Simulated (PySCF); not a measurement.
Here is a job for PySCF.
```python
from pyscf import gto, scf, dft

mol = gto.M(
    atom='''
Si   -0.731504    1.823058   -0.407917
P     0.188212   -0.173504   -0.737277
Si    1.864737   -0.162405    0.722091
Si   -1.275283   -1.529703    0.242275
H     0.236601    2.814525   -0.869990
H    -1.054774    2.071249    1.000379
H    -1.955103    1.860164   -1.204897
H     2.822957    0.836621    0.255715
H     2.443405   -1.503574    0.709543
H     1.428875    0.171890    2.081382
H    -0.684659   -2.865665    0.231555
H    -2.496811   -1.479831   -0.557180
H    -1.574971   -1.136111    1.622375
''',
    basis='cc-pvdz',
    charge=0,
    spin=0,
    verbose=4,
)

mf = dft.RKS(mol)
mf.xc = 'r2scan'
mf.grids.atom_grid = (99, 590)
mf.grids.prune = None
mf.kernel()
```

Task: Predict the total energy from R2SCAN/cc-pVDZ run with PySCF.

Result: -1215.1209 Eh

Task: Estimate the HOMO-LUMO gap that R2SCAN/cc-pVDZ returns for this input.

Result: 5.76 eV

Task: Give the number of basis functions at the level R2SCAN/cc-pVDZ.

Result: 117

Task: Give the Mulliken (on the basis functions themselves) charges in atom order at the level R2SCAN/cc-pVDZ.

Result: Si1 0.20, P2 -0.31, Si3 0.20, Si4 0.20, H5 -0.03, H6 -0.04, H7 -0.03, H8 -0.03, H9 -0.03, H10 -0.04, H11 -0.03, H12 -0.03, H13 -0.04

Task: Predict the nuclear repulsion energy from R2SCAN/cc-pVDZ.

Result: 347.6884 Eh

Task: Roughly what does it cost on one core?

Result: roughly 70 core-seconds.
